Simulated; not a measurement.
Reactions of C$_{2}$H$_{6}$ClNSi, SMILES `C[Si]1(Cl)CN1`.

Program: an electronic-structure code. Geometries: PBE0-D4/def2-TZVP. ΔE: electronic, gas phase. CCSD(T)/CBS is the MP2 limit (def2-TZVPP, def2-QZVPP) plus CCSD(T) − MP2 in def2-TZVPP, frozen cores. DFT in def2-TZVPP. def2 core potentials past Kr. For Ge, Sn outer-core shells are correlated without core-valence functions, which leaves a few kJ/mol of doubt a bond. Scalar relativity is left out up to krypton. One conformer a species, not always the lowest. Close contacts that the SMILES don't draw, and that count in the energies: Cl···B 2.28 Å in `B[SiH2][SiH2]Cl`.

```tsv
reaction	B2PLYP (kJ/mol)	PBE-D4 (kJ/mol)	CCSD(T)/CBS(def2) (kJ/mol)
`C[Si]1(Cl)CN1` + `C=CC(=O)OC` → `C=CC(=O)OCC` + `Cl[SiH]1CN1`	39	40	39
`C[Si]1(Cl)CN1` + `[CH3][GeH]([SH])[Cl]` → `C[S][GeH]([CH3])[Cl]` + `Cl[SiH]1CN1`	69	68	69
`C[Si]1(Cl)CN1` + `B[SiH2][SiH2]Cl` → `Cl[SiH]1CN1` + `CB[SiH2][SiH2]Cl`	-17	-5	-12
`C[Si]1(Cl)CN1` + `[F][Sn]([SiH3])([Cl])[Cl]` → `C[Si]1(F)CN1` + `[SiH3][Sn]([Cl])([Cl])[Cl]`	-74	-64	-74
```

Largest T1 diagnostic: 0.015, for `C=CC(=O)OC`.

Wall time of a run on species here: CCSD(T)/def2-QZVPP single point, 5.9 min. It ran on one NVIDIA H100 GPU, with 3 threads (processor not recorded). Shared GPU; development build.
